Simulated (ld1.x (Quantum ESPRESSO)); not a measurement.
Logarithmic derivatives: titanium, TM

```
Element                 : titanium (Ti)
Generator               : ld1.x (Quantum ESPRESSO) 7.5
Type                    : norm-conserving Troullier–Martins (Kleinman–Bylander form)
Functional              : Wu–Cohen
Relativity              : scalar-relativistic
Frozen core             : [Ne]
Valence charge          : 12
Reference configuration : 3s2 3p6 3d2 4s0 4p0 (charge +2)
Partial waves           : 3s (bound): rc 1.15 bohr; 3p (bound): rc 1.45 bohr; 3d (bound): rc 1.70 bohr
Local potential         : the d channel
Core correction         : none
```

The phase is arctan(r·u′/u) with u = r·R(r), unwrapped; energies in Ry, scanned from -8 to 5 Ry. A pole is an energy at which the radial function vanishes at the test radius. The pseudo phase is shifted by a multiple of π to meet the all-electron one at the reference energy, and phase errors are pseudo minus all-electron; the curves can meet again beyond the range given. Levels narrower than the energy grid can be missing from the lists of poles.

Task: For each channel, where are the poles, and over which energies does the pseudopotential scatter like the atom?

Result:

```
channel  radius (bohr)  reference energy (Ry)  poles, all-electron  poles, pseudo  unbroken range about the reference energy with phases within 0.05 rad  phase error 1 Ry above the reference energy (rad)
      s           1.85                  -5.76                -5.31    -5.30, 3.16                                                             below -0.2                                             +0.002
      p           1.85                  -4.02                -3.38          -3.37                                                              below 0.5                                             +0.004
      d           1.85                  -1.44                -0.41          -0.36                                                              below 1.3                                             +0.011
```

Phases in the s channel:

```csv
E (Ry),all-electron,pseudo
-8.00,1.277,1.279
-7.76,1.259,1.262
-7.52,1.237,1.240
-7.28,1.206,1.210
-7.04,1.163,1.167
-6.80,1.094,1.099
-6.56,0.965,0.972
-6.32,0.650,0.660
-6.08,-0.283,-0.275
-5.84,-1.146,-1.146
-5.60,-1.432,-1.431
-5.36,-1.554,-1.552
-5.12,-1.621,-1.620
-4.88,-1.666,-1.664
-4.64,-1.699,-1.696
-4.40,-1.725,-1.722
-4.16,-1.747,-1.744
-3.92,-1.767,-1.763
-3.68,-1.786,-1.782
-3.44,-1.804,-1.799
-3.20,-1.822,-1.817
-2.96,-1.840,-1.835
-2.72,-1.859,-1.853
-2.48,-1.879,-1.873
-2.24,-1.901,-1.895
-2.00,-1.925,-1.919
-1.76,-1.952,-1.947
-1.52,-1.983,-1.978
-1.28,-2.018,-2.016
-1.04,-2.059,-2.061
-0.80,-2.109,-2.116
-0.56,-2.168,-2.187
-0.32,-2.242,-2.280
-0.08,-2.335,-2.406
0.16,-2.453,-2.581
0.40,-2.605,-2.825
0.64,-2.796,-3.143
0.88,-3.026,-3.496
1.12,-3.279,-3.810
1.36,-3.525,-4.050
1.60,-3.740,-4.223
1.84,-3.915,-4.350
2.08,-4.052,-4.445
2.32,-4.159,-4.521
2.56,-4.242,-4.584
2.80,-4.310,-4.639
3.04,-4.364,-4.688
3.28,-4.409,-4.736
3.52,-4.447,-4.783
3.76,-4.479,-4.834
4.00,-4.507,-4.891
4.24,-4.531,-4.959
4.48,-4.552,-5.046
4.72,-4.571,-5.166
4.96,-4.588,-5.345
```

Timing: the run behind this needed 1.9 s on one thread (processor not recorded).
